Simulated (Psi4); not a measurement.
The Psi4 input:
```
memory 2 GB

molecule mol {
0 2
  F    -0.470084    1.151439    0.010572
  C     0.010002   -0.140735    0.431228
  F    -0.766832   -1.073117   -0.110000
  F     1.355869   -0.140351   -0.017724
}

set basis 6-31g
set reference uhf

optimize('scf')
print_variables()
```

Question: Estimate the number of basis functions that HF/6-31G in Psi4 1.11 returns for this input.

Answer: 36

Question: Predict the total energy at the end of the optimisation from HF/6-31G.

Answer: -336.0154 Eh

Question: What is the computed dipole moment (HF/6-31G)?

Answer: 0.93 D

These values belong to the state on which the SCF converged, which isn't shown to be the lowest.
